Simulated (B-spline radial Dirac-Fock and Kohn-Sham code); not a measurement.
# How the levels of berkelium move as electrons are removed

Model: Dirac-Fock (average of configuration) total-energy differences with a finite nucleus, the Breit interaction including its frequency dependence, and self-energy and vacuum-polarisation corrections. Program: a radial finite-basis atomic code. Each ion is free and in its tabulated ground configuration. Correlation and solid-state effects are left out.

Reference: Bk²⁵⁺, [Xe] 4f14 5d4, with L1 25929.0 eV, L2 25033.6 eV, M1 7208.6 eV, N4 1592.3 eV, O1 995.2 eV, Kα1 (K-L3) 112116.0 eV, Kβ1 (K-M3) 126574.6 eV, Lα1 (L3-M5) 15312.9 eV. Shifts from it, in eV (a dash: the subshell is empty, belongs to an open shell averaged over j, or its hole state is left out as unreliable):

| ion | configuration | L1 | L2 | M1 | N4 | O1 | Kα1 | Kβ1 | Lα1 |
| --- | --- | --- | --- | --- | --- | --- | --- | --- | --- |
| Bk²⁶⁺ | [Xe] 4f14 5d3 | +43.8 | +43.9 | +42.1 | +39.3 | +34.5 | +0.14 | +1.97 | +1.62 |
| Bk²⁷⁺ | [Xe] 4f14 5d2 | +88.3 | +88.5 | +84.8 | +79.2 | +69.3 | +0.30 | +4.04 | +3.33 |
| Bk²⁸⁺ | [Xe] 4f14 5d1 | +133.6 | +134.0 | +128.3 | +119.7 | +104.6 | +0.48 | +6.23 | +5.12 |
| Bk²⁹⁺ | [Xe] 4f14 | +179.6 | +180.2 | +172.4 | +160.6 | +140.2 | +0.68 | +8.53 | +6.99 |
| Bk³⁰⁺ | [Kr] 4d10 4f14 5s2 5p5 | +229.4 | +230.3 | +219.6 | +204.7 | +175.2 | +3.66 | +14.22 | +9.25 |
| Bk³¹⁺ | [Kr] 4d10 4f14 5s2 5p4 | ? | ? | ? | ? | ? | ? | ? | ? |

Task: Give the missing shifts for Bk³¹⁺.

Result: L1 +279.9, L2 +281.2, M1 +267.4, N4 +249.2, O1 +210.6, Kα1 +6.82, Kβ1 +20.18, Lα1 +11.53 (eV).

Over this range L1 (2s) moves by +279.9 eV and Kα1 by +6.8 eV: a line is a difference of two levels that shift in the same direction.

Values without a named source are computed, but for edge energies of neutral atoms, which are taken from tables.
